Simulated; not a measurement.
Harmonic frequencies (cm⁻¹) at PBE0-D4/def2-TZVP from the program: 109, 130, 159, 237, 360, 599, 605, 844, 3845.

Each molecule was computed in one conformer, which needn't be the lowest.

**Question.** Which molecule is it?
A. `F[Si](F)(F)[Se]`•
B. `[OH][Sn]([F])[Cl]`•
C. `[O][SnH]([F])[Cl]`•
D. `N#[C][SnH][Cl]`•

**Answer.** B.

Wall-clock times of runs on species here: PBE0-D4/def2-TZVP vibrational analysis (4 runs), 43 to 94 s each. They ran on 4 threads of Arm Neoverse V2 or Intel Xeon Platinum 8488C. Shared hosts; development build.
